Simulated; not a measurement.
Basis-set extrapolation for C2H7ClSi (`CC([SiH3])Cl`) (PBE0-D4/def2-TZVP geometry, frozen core). Multiplicity 1, RHF reference.

|  | def2-TZVPP | def2-QZVPP |
| --- | --- | --- |
| HF | -828.293765 | -828.319424 |
| MP2 correlation | -0.672424 | -0.723624 |
| CCSD(T) correlation | -0.759644 | not run |

Energies in hartree. Use E(X) = E(∞) + A·exp(−7.88·√X) for Hartree–Fock and E(X) = E(∞) + B·X^(−2.97) for correlation, with X = 3 and 4, and add CCSD(T) minus MP2 of the smaller set to the MP2 limit.

**Question.** What is the CCSD(T) energy at the basis-set limit?

**Answer.** HF limit: -828.319424 + (-0.025659) × 0.13774 = -828.32296. MP2 limit: -0.723624 + (-0.051200) × 0.74074 = -0.76155. Higher-order term: -0.759644 − (-0.672424) = -0.08722. Total: -829.17173 hartree, 310.7 kJ/mol below CCSD(T)/def2-TZVPP.

Wall-clock times of runs on this molecule (11 atoms): PBE0-D4/def2-TZVPP single point, 2.9 s; PBE0-D4/def2-TZVP vibrational analysis, 2.2 min. They ran on 4 threads of Arm Neoverse V1. The hosts were shared with other jobs. The program was a development build.
